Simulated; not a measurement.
Input:

Input:
```yaml
crystal:
  periodic: [false, false, false]
  atoms:
    - {symbol: Ca, position_ang: [0.08875885, -1.41844700, -0.20576368]}
    - {symbol: Cl, position_ang: [0.91081076, 1.02699086, -0.79132355]}
    - {symbol: Cl, position_ang: [-1.01523293, 0.64177031, 1.03339847]}
basis:
  gaussian:
    orbitals: def2-TZVP
hamiltonian:
  xc: b3lyp
  dispersion: d3bj
magnetization: {spin_polarized: true, initial_magnetization: 2}
phonons: {temperatures: {t_min: 298.15, t_max: 298.15, t_step: 100}}
```

Question: Predict the final energy.

Answer: -1598.10797 Eh (B3LYP-D3(BJ)/def2-TZVP) for triplet CaCl2 (unrestricted, ⟨S²⟩ = 2.004) at its own bent minimum. This is an excited state; the ground state is a closed-shell singlet. The basis has 110 functions.
